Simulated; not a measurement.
Reactions of FH6O2ScSi2 (`[F][Sc]([O][SiH3])[O][SiH3]`).

Gas-phase electronic energies from the program, PBE0-D4/def2-TZVP geometries. CCSD(T)/CBS adds triple-zeta CCSD(T) − MP2 to the extrapolated MP2 energy (def2 sets, frozen cores). This one scheme is used for every species. DFT in def2-TZVPP. Elements past krypton have def2 core potentials. For Ge, In, Mg, Sc outer-core shells are correlated without core-valence functions, which leaves a few kJ/mol of doubt a bond. Scalar relativity is left out up to krypton. One conformer a species, not always the lowest.

| reaction | r2SCAN-D4 (kJ/mol) |
| --- | --- |
| `[F][Sc]([O][SiH3])[O][SiH3]` + `C[N](C)[Ge][F]` → `C[N](C)[Sc]([F])[O][SiH3]` + `[F][Ge][O][SiH3]` | 65 |
| `[F][Sc]([O][SiH3])[O][SiH3]` + HCl → `[SiH3][O][Sc]([Cl])[O][SiH3]` + H–F | 8 |
| `[F][Sc]([O][SiH3])[O][SiH3]` + H–F → `[F][Sc]([F])[O][SiH3]` + `O[SiH3]` | -34 |
| `[F][Sc]([O][SiH3])[O][SiH3]` + `C=[CH][InH][Cl]` → `[SiH3][O][Sc]([Cl])[O][SiH3]` + `C=[CH][InH][F]` | 58 |
| `[F][Sc]([O][SiH3])[O][SiH3]` + NH₃ → `[NH2][Sc]([O][SiH3])[O][SiH3]` + H–F | 128 |
| `[F][Sc]([O][SiH3])[O][SiH3]` + HCl → `[F][Sc]([Cl])[O][SiH3]` + `O[SiH3]` | -24 |
| `[F][Sc]([O][SiH3])[O][SiH3]` + `C[O][In]([NH2])[SH]` → `[NH2][Sc]([O][SiH3])[O][SiH3]` + `C[O][In]([F])[SH]` | 71 |
| `[F][Sc]([O][SiH3])[O][SiH3]` + `CNC` → `C[N](C)[Sc]([F])[O][SiH3]` + `O[SiH3]` | 86 |
| `[F][Sc]([O][SiH3])[O][SiH3]` + `C[S][Mg][Cl]` → `[F][Sc]([Cl])[O][SiH3]` + `C[S][Mg][O][SiH3]` | 25 |

**Question.** Give the CCSD(T)/CBS values in the same order. (Estimate.)

**Answer.** Computed: 70, -1, -16, 56, 116, -15, 72, 92, 25 kJ/mol.

Largest T1 diagnostic: 0.016, for `C[O][In]([F])[SH]`.

Wall times of runs on species here (2 to 16 atoms): PBE0-D4/def2-TZVPP single point (19 runs), 0.15 to 26 s each on 2 to 4 threads, plus one NVIDIA H100 GPU for 3 of the runs; PBE0-D4/def2-TZVP vibrational analysis (18 runs), 1.2 s to 6.7 min each on 2 to 4 threads, plus one NVIDIA H100 GPU for 6 of the runs. They ran on various AMD EPYC, Arm Neoverse and Intel Xeon processors (where recorded). Some hosts and some GPUs were shared, and the program was a development build.
